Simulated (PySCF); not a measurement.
Ranking problems on computed properties.

Species are written as SMILES; each is one conformer at its optimised geometry, gas phase, non-relativistic unless stated. Electronic properties by PySCF.

Dipoles, sizes and rotational constants follow the conformer. The torsions of the flexible species, by atom-mapped SMILES:
- `[SiH3:1][C:2]([SiH3:3])([SiH3:4])[c:5]1[cH:6][cH:7][cH:8][o:9]1`: Si1–C2–C5–C6 -73°
- `[CH3:1][S:2][C:3]([SiH3:4])([SiH3:5])[SiH2:6][O:7][CH:8]=[O:9]`: C1–S2–C3–Si4 47°, S2–C3–Si6–O7 -173°, C3–Si6–O7–C8 -68°, Si6–O7–C8–O9 3°
- `[CH3:1][CH2:2][O:3][SiH2:4][C@@H:5]1[CH2:6][CH2:7][NH:8]1`: C1–C2–O3–Si4 -60°, C2–O3–Si4–C5 -58°, O3–Si4–C5–C6 -73°
- `[CH3:1][CH2:2][CH:3]1[CH2:4][N+:5]([CH3:6])([CH3:7])[CH2:8]1`: C1–C2–C3–C4 74°
- `[CH3:1][O:2][CH2:3][S@:4](=[O:5])[CH2:6][O:7][SiH3:8]`: C1–O2–C3–S4 65°, O2–C3–S4–O5 -101°, C3–S4–C6–O7 -65°, S4–C6–O7–Si8 -50°
- `[CH3:1][CH2:2][NH:3][SiH2:4][C@H:5]([CH3:6])[CH:7]=[O:8]`: C1–C2–N3–Si4 146°, C2–N3–Si4–C5 -170°, N3–Si4–C5–C6 60°, Si4–C5–C7–O8 -80°

The conformers of `C[C@@H]1CCC[NH2+]C1` and `COCCS[SiH](O)O` aren't listed.

(1) Rank by HOMO energy, lowest first (PBE0/pcSseg-1 at GFN2-xTB geometries).
A. `C[C@@H]1CCC[NH2+]C1`
B. `CSC([SiH3])([SiH3])[SiH2]OC=O`
C. `C#CC(C#C)C#C`
D. `[SiH3]C([SiH3])([SiH3])c1ccco1`

(2) By how much do the two ends of that ranking differ?

(3) Rank by smallest rotational constant, lowest first (GFN2-xTB).
A. `O=CO[SiH2]C([SiH3])(SC)[SiH3]`
B. `CCC1C[N+](C)(C)C1`
C. `COC[S@](=O)CO[SiH3]`
D. `[SiH2](OCC)[C@@H]1CCN1`

(4) Rank by HOMO–LUMO gap, lowest first (PBE0/pcSseg-1 at GFN2-xTB geometries).
A. `C[C@@H]1CCC[NH2+]C1`
B. `CCO[SiH2][C@@H]1CCN1`
C. `C#CC(C#C)C#C`
D. `COCCS[SiH](O)O`
E. `CSC([SiH3])([SiH3])[SiH2]OC=O`
F. `CCC1C[N+](C)(C)C1`
G. `[SiH3]OC[S@](COC)=O`

(5) Rank by dipole moment, lowest first (PBE0/pcSseg-1 at GFN2-xTB geometries).
A. `C[C@H](C=O)[SiH2]NCC`
B. `[SiH3]C([SiH3])([SiH3])C1=CC=CO1`
C. `C(#C)C(C#C)C#C`
D. `CSC([SiH3])([SiH3])[SiH2]OC=O`

(6) Give the two extremes of that set in atomic units.

## Answers

(1) A (-13.32 eV), C (-7.93 eV), B (-6.57 eV), D (-6.36 eV).

(2) By 6.96 eV, between `[SiH3]C([SiH3])([SiH3])c1ccco1` and `C[C@@H]1CCC[NH2+]C1`.

(3) A (0.565 GHz), C (0.716 GHz), D (0.797 GHz), B (1.118 GHz).

(4) E (6.18 eV), G (6.33 eV), B (6.72 eV), D (7.16 eV), C (8.35 eV), A (9.18 eV), F (9.73 eV).

(5) C (0.15 D), B (0.93 D), D (1.86 D), A (3.14 D).

(6) `C#CC(C#C)C#C`: 0.06 au; `CCN[SiH2][C@H](C)C=O`: 1.24 au.

Timing: 9 timed runs behind this (PBE0/pcSseg-1 NMR shielding; inputs of 11 to 24 atoms) took 15 s to 3.8 min of wall time each (median 67 s), on one thread of various Arm Neoverse and Intel Xeon processors (where recorded). Some hosts were shared with other jobs, which can slow a run.
